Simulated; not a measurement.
Gas-phase electronic energies from the program, PBE0-D4/def2-TZVP geometries. CCSD(T)/CBS adds triple-zeta CCSD(T) − MP2 to the extrapolated MP2 energy (def2 sets, frozen cores). DFT in def2-TZVPP. Elements past krypton have def2 core potentials. For Br, Ge, In outer-core shells are correlated without core-valence functions, which leaves a few kJ/mol of doubt a bond. Scalar relativity is left out up to krypton. Each species was taken in one conformer, which may not be the lowest.

`[CH3][GeH]([F])[Br]` + `[OH][InH][OH]` → `[CH3][GeH]([OH])[F]` + `[OH][InH][Br]`  (redistribution)

CCSD(T)/CBS gives -60.0 kJ/mol.

Task: Another level gave -55.8 kJ/mol. Which?
A. LDA (SPW92)/def2-TZVPP
B. BHLYP-D4/def2-TZVPP
C. ωB97M-V/def2-TZVPP
D. HF/def2-TZVPP

Result: A. LDA (SPW92) -55.8, ωB97M-V -61.0, BHLYP-D4 -67.9, HF/def2-TZVPP -81.2 kJ/mol.

Largest T1 diagnostic among the species: 0.017.

In def2-TZVPP, CCSD(T) changes the Hartree–Fock value by +19.3 kJ/mol (the triples alone add +2.8 kJ/mol) and MP2 changes it by +20.9 kJ/mol. Leaving LDA and LC-ωPBE aside and taking each functional with its dispersion term where it has one, the values, not all of them listed here, spread over 17.2 kJ/mol, from BHLYP-D4 to revPBE-D4. From r2SCAN to r2SCAN0 (25 % exact exchange), in def2-TZVPP and without D4, ΔE moves by −6.0 kJ/mol.

CCSD(T)/CBS has its own doubt, a few kJ/mol and more with outer-core shells, so smaller differences from it don't rank the levels.

Wall times of runs on species here (5 to 9 atoms): revPBE-D4/def2-TZVPP single point (4 runs), 1.4 to 3.3 s each; PBE0-D4/def2-TZVPP single point (4 runs), 2.2 to 3.1 s each; wB97M-V/def2-TZVPP single point (4 runs), 8.5 to 13 s each; PBE0-D4/def2-TZVP vibrational analysis (4 runs), 70 s to 1.7 min each. They ran on 2 to 4 threads of Arm Neoverse V1 or Arm Neoverse V2 (where recorded). Some hosts were shared with other jobs. The program was a development build.
